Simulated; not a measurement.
Reactions of `BC#CC`.

Gas-phase electronic energies from the program, PBE0-D4/def2-TZVP geometries. CBS: MP2 limit from def2 TZ/QZ plus the TZ coupled-cluster correction, frozen cores. This one scheme is used for every species. Functionals use def2-TZVPP. Triplets are unrestricted, without spin–orbit coupling. Each species was taken in one conformer, which may not be the lowest.

```
                                         reaction  B2PLYP (kJ/mol)  r2SCAN-D4 (kJ/mol)  MP2/CBS(def2) (kJ/mol)
        `BC#CC` + `[SiH3]S` → `CC#CS[SiH3]` + BH₃              106                 110                      97
     `BC#CC` + `N[SiH2]F` → `B[SiH](N)F` + `C#CC`               97                  98                      95
    `BC#CC` + `CN[SiH3]` → `BN(C)[SiH3]` + `C#CC`              -83                 -78                     -91
`BC#CC` + `OC[SiH](F)F` → `BOC[SiH](F)F` + `C#CC`              -89                 -80                     -91
                    `BC#CC` + NH₃ → `BC#CN` + CH₄               -1                 -12                      15
             `BC#CC` → `BC#C` + `[CH2]` (triplet)              459                 450                     477
```

(1) Give the CCSD(T)/CBS values in the same order. (An estimate is asked.)

Largest T1 diagnostic: 0.015, for `BC#CN`.

## Answers

(1) The calculation gave: 103, 88, -91, -92, 12, 462 kJ/mol.

Wall times of runs on species here (3 to 12 atoms): PBE0-D4/def2-TZVPP single point (16 runs), 0.25 to 5.5 s each; PBE0-D4/def2-TZVP vibrational analysis (12 runs), 1.7 s to 3.8 min each. They ran on 2 to 4 threads of various AMD EPYC, Arm Neoverse and Intel Xeon processors (where recorded). Some hosts were shared, so the times are rough. The program was a development build.
